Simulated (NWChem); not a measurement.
```
                SMILES    formula  geometry optimised at
-  -------------------  ---------  ---------------------
A  [Cl][Zr]([OH])=[NH]   ZrNH2OCl          PBE0/def2-SVP
B     C=[CH][InH][CH3]     C3H7In          PBE0/def2-SVP
C     F[SiH2]S[SiH2]Cl  Si2H4SClF          PBE0/def2-SVP
D   [NH2][Hf]([F])=[S]    HfNH2SF          PBE0/def2-SVP
```

Task: Rank by dipole moment, lowest first, as NWChem gives it at B97-2/def2-SVP; def2 core potentials past Kr. Flexible species stand in one conformer each, which need not be the lowest.

Result: C (0.20 D), B (0.59 D), A (3.72 D), D (5.85 D)
